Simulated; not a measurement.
The table gives one normalised radial function P(r) = r R(r) of Np19+ in [Xe] 4f14 5d6 (r in bohr). Method: scalar-relativistic Kohn-Sham, SCAN, spin-polarised, spherical densities, finite nucleus; open shells are filled with parallel spins first (spin-orbit coupling, left out, can overturn this in heavy ions); meta-GGA in the generalised Kohn-Sham scheme; Fermi nuclear charge, rms radius 5.7436 fm; computed with a radial shooting solver on a logarithmic mesh with Libxc functionals.

| r | P |
|---|---|
| 0.00092 | 0.0000 |
| 0.001054 | 0.0000 |
| 0.001198 | 0.0001 |
| 0.001373 | 0.0001 |
| 0.001572 | 0.0001 |
| 0.001787 | 0.0001 |
| 0.002048 | 0.0002 |
| 0.002346 | 0.0003 |
| 0.002688 | 0.0004 |
| 0.003055 | 0.0006 |
| 0.0035 | 0.0008 |
| 0.004009 | 0.0012 |
| 0.004557 | 0.0017 |
| 0.005221 | 0.0024 |
| 0.005981 | 0.0034 |
| 0.006853 | 0.0049 |
| 0.007788 | 0.0068 |
| 0.008923 | 0.0096 |
| 0.01022 | 0.0135 |
| 0.01162 | 0.0186 |
| 0.01331 | 0.0259 |
| 0.01525 | 0.0360 |
| 0.01747 | 0.0496 |
| 0.01986 | 0.0664 |
| 0.02275 | 0.0897 |
| 0.02607 | 0.1197 |
| 0.02963 | 0.1551 |
| 0.03394 | 0.2010 |
| 0.03889 | 0.2555 |
| 0.04455 | 0.3176 |
| 0.05063 | 0.3804 |
| 0.05801 | 0.4471 |
| 0.06646 | 0.5058 |
| 0.07554 | 0.5437 |
| 0.08654 | 0.5531 |
| 0.09915 | 0.5168 |
| 0.1136 | 0.4231 |
| 0.1291 | 0.2773 |
| 0.1479 | 0.0654 |
| 0.1695 | -0.1874 |
| 0.1926 | -0.4296 |
| 0.2207 | -0.6466 |
| 0.2528 | -0.7715 |
| 0.2896 | -0.7594 |
| 0.3292 | -0.6022 |
| 0.3771 | -0.2892 |
| 0.4321 | 0.1344 |
| 0.4911 | 0.5623 |
| 0.5626 | 0.9681 |
| 0.6446 | 1.2513 |
| 0.7385 | 1.3547 |
| 0.8394 | 1.2856 |
| 0.9616 | 1.0730 |
| 1.102 | 0.7876 |
| 1.252 | 0.5195 |
| 1.435 | 0.2889 |
| 1.644 | 0.1363 |
| 1.883 | 0.0535 |
| 2.14 | 0.0184 |
| 2.452 | 0.0047 |

Which n and l does it have? It may be an empty orbital.

Answer. n = 5, l = 2: the number of nodes gives n - l - 1 = 2, the rise at small r (about r^(l+1), flatter next to the nucleus through relativity) gives l, and the extent must fit the shell. The curve is that of 5d up; the table hardly tells the two spins apart. 5d up: eigenvalue -462.19 eV, 2 radial nodes at r = 0.153, 0.415 bohr, <r> = 0.781 bohr, 90 % of the charge inside 1.11 bohr.

Timing: the calculation behind this took 0.28 s on one thread (processor not recorded).
